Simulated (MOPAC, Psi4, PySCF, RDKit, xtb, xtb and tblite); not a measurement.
Two geometries of SMILES C=Cc1ccc(O)s1 (C6H6OS), singlet, relaxed at GFN2-xTB with one dihedral held; other torsions can differ between them too.

Structure A

```
14

C     -2.5831     0.5850    -0.7006
C     -1.9145    -0.1050     0.2121
C     -0.4682    -0.2439     0.2022
C      0.3484    -0.6593    -0.8027
C      1.7274    -0.5750    -0.5036
C      1.9580    -0.0564     0.7311
O      3.1637     0.1600     1.2952
S      0.4746     0.3281     1.5588
H     -2.0831     1.0366    -1.5412
H     -3.6536     0.6880    -0.6602
H     -2.4261    -0.5141     1.0752
H     -0.0307    -1.0492    -1.7305
H      2.5142    -0.8797    -1.1673
H      3.0649     0.5239     2.1820
```

Structure B

```
14

C      2.6542     0.4965    -0.7202
C      1.9316     0.0294     0.2836
C      0.4689    -0.0125     0.2759
C     -0.4126     0.8005     0.9103
C     -1.7701     0.4471     0.7195
C     -1.9124    -0.6599    -0.0534
O     -3.0752    -1.2454    -0.4092
S     -0.3714    -1.2893    -0.5696
H      2.1946     0.8505    -1.6284
H      3.7294     0.5284    -0.6797
H      2.4083    -0.3163     1.1941
H     -0.1025     1.6491     1.4937
H     -2.6015     0.9841     1.1351
H     -2.9115    -2.0164    -0.9634
```

Question: Which is lower in energy at the level B3LYP-D3(BJ)/def2-SVP // GFN2-xTB (Psi4), and by how much?

Answer: A is lower, by 8.47 kJ/mol (dihedral C1–C2–C3–S8: 120° in A, 80° in B).

E(B) − E(A) in kJ/mol at the other levels, on the same two geometries: GFN2-xTB (xtb and tblite) 7.65; MMFF94 // GFN2-xTB (RDKit) 7.63; B3LYP/def2-SVP // GFN2-xTB (Psi4) 8.24; PBE/def2-SVP // GFN2-xTB (Psi4) 9.37; PBE-D3(BJ)/def2-SVP // GFN2-xTB (Psi4) 9.52; UFF // GFN2-xTB (RDKit) 10.81; PM7, restricted, heats of formation // GFN2-xTB (MOPAC) -0.31; PM3, restricted, heats of formation // GFN2-xTB (MOPAC) 1.43; GFN1-xTB // GFN2-xTB (xtb) 7.35; restricted B3LYP/6-31G*, spherical d, density fitting // GFN2-xTB (PySCF) 7.75; restricted B3LYP/3-21G // GFN2-xTB (PySCF) 7.31; restricted M06-2X/6-31G*, spherical d, density fitting // GFN2-xTB (PySCF) 6.88; restricted MP2 (frozen core)/6-31G*, spherical d // GFN2-xTB (PySCF) 5.46.
